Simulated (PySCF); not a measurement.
**Input and output**

Eu(Cp)(COT) (singlet in the valence; each metal's 4f electrons, 6 of them, lie in its core potential, out of spins and levels). PySCF 2.14.0, RKS revPBE, Eu lcecp-1-SVP with ECP52, C def2-SVP, H def2-SVP; non-relativistic Hamiltonian with scalar-relativistic core potentials where named; density fitting; no spin-orbit coupling. Purpose: level revPBE.

```python
mol = gto.M(atom='''
Eu     0.00044     0.00000     0.04341
C      1.20554     0.00000     2.48133
C      0.37242     1.14658     2.48080
C     -0.97538     0.70860     2.48009
C     -0.97538    -0.70860     2.48009
C      0.37242    -1.14658     2.48080
H      2.29618     0.00000     2.51032
H      0.70939     2.18387     2.50960
H     -1.85776     1.34967     2.50787
H     -1.85776    -1.34967     2.50787
H      0.70939    -2.18387     2.50960
C      1.85010     0.00000    -1.78717
C      1.30827    -1.30829    -1.78712
C      0.00006    -1.85008    -1.78675
C     -1.30827    -1.30826    -1.78627
C     -1.85002     0.00000    -1.78641
C     -1.30827     1.30826    -1.78627
C      0.00006     1.85008    -1.78675
C      1.30827     1.30829    -1.78712
H      2.94098     0.00000    -1.71193
H      2.07964    -2.07962    -1.71162
H      0.00007    -2.94094    -1.71100
H     -2.07960    -2.07960    -1.71044
H     -2.94086     0.00000    -1.71028
H     -2.07960     2.07960    -1.71044
H      0.00007     2.94094    -1.71100
H      2.07964     2.07962    -1.71162''',
    basis={'Eu': 'lcecp-1-SVP', 'C': 'def2-SVP', 'H': 'def2-SVP'},
    ecp={'Eu': 'lcecp-1-SVP'},
    charge=0, spin=0)
mf = dft.RKS(mol, xc='PBE_R,PBE')
mf.grids.atom_grid = (75, 302)  # f atoms: unpruned, at least (60, 302)
mf = mf.density_fit()  # fitting sets: Eu AutoAux, C def2-universal-JKFIT, H def2-universal-JKFIT
mf.conv_tol = 1e-08; mf.max_cycle = 55
mf.kernel(dm0)  # dm0: converged density of the relaxed state
mf.nuc_grad_method().kernel()
```

Run from Python with OMP_NUM_THREADS=8; the lines above give its settings. Where DIIS fails, smearing, a level shift and second-order steps follow.
It took 42 s on 8 threads of Arm Neoverse V1, on a shared host, from an already converged density.

Question: Where do the frontier levels lie, over both spins?

Answer: HOMO -4.82 eV, LUMO -1.34 eV. The 4f levels lie in the core potential and are missing.

Question: What are the Mulliken charges and spins?

Answer: 
```
atom  charge (e)  spin (e)
 Eu1       0.520     0.000
  C2      -0.067     0.000
  C3      -0.067     0.000
  C4      -0.067     0.000
  C5      -0.067     0.000
  C6      -0.067     0.000
  H7       0.023     0.000
  H8       0.023     0.000
  H9       0.024     0.000
 H10       0.024     0.000
 H11       0.023     0.000
 C12      -0.060     0.000
 C13      -0.061     0.000
 C14      -0.060     0.000
 C15      -0.061     0.000
 C16      -0.061     0.000
 C17      -0.061     0.000
 C18      -0.060     0.000
 C19      -0.061     0.000
 H20       0.023     0.000
 H21       0.023     0.000
 H22       0.023     0.000
 H23       0.023     0.000
 H24       0.023     0.000
 H25       0.023     0.000
 H26       0.023     0.000
 H27       0.023     0.000
```
The spin of the 4f electrons in the core isn't counted.

Question: What forces act on the atoms (eV/Å)?

Answer: 
```
Eu   0.00  0.00  0.14
C    0.49  0.00  0.05
C    0.16  0.46  0.05
C   -0.40  0.29  0.05
C   -0.40 -0.29  0.05
C    0.16 -0.46  0.05
H    0.29  0.00  0.01
H    0.09  0.27  0.01
H   -0.23  0.17  0.01
H   -0.23 -0.17  0.01
H    0.09 -0.27  0.01
C    0.26  0.00 -0.07
C    0.18 -0.18 -0.07
C    0.00 -0.26 -0.07
C   -0.18 -0.18 -0.07
C   -0.26  0.00 -0.07
C   -0.18  0.18 -0.07
C    0.00  0.26 -0.07
C    0.18  0.18 -0.07
H    0.30  0.00  0.02
H    0.21 -0.21  0.02
H    0.00 -0.30  0.02
H   -0.21 -0.21  0.02
H   -0.30  0.00  0.02
H   -0.21  0.21  0.02
H    0.00  0.30  0.02
H    0.21  0.21  0.02
```
Forces carry noise of the integration grid, about 0.01 to 0.03 eV/Å.

The geometry was relaxed with PBE0 (Eu lcecp-1-SVP with ECP52, C def2-SVP, H def2-SVP).

An lcecp potential fixes the number of 4f electrons, so in runs with it no electron can move into or out of that shell.
